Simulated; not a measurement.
Input for the program:
Input:
```yaml
crystal:
  periodic: [false, false, false]
  atoms:
    - {symbol: Si, position_ang: [0.86135093, -0.21951955, 0.44274278]}
    - {symbol: H, position_ang: [2.20871354, -0.51186238, -0.05259738]}
    - {symbol: Cl, position_ang: [-0.83927215, 0.21089035, -0.36151774]}
basis:
  gaussian:
    orbitals: 6-31G*
hamiltonian:
  xc: hf
total_charge: 1
magnetization: {spin_polarized: true, initial_magnetization: 1}
```

Give the total energy at the level HF/6-31G*.

-748.6590 Eh

What <S^2> does HF/6-31G* give?

0.758

What number of basis functions does HF/6-31G* give?

40
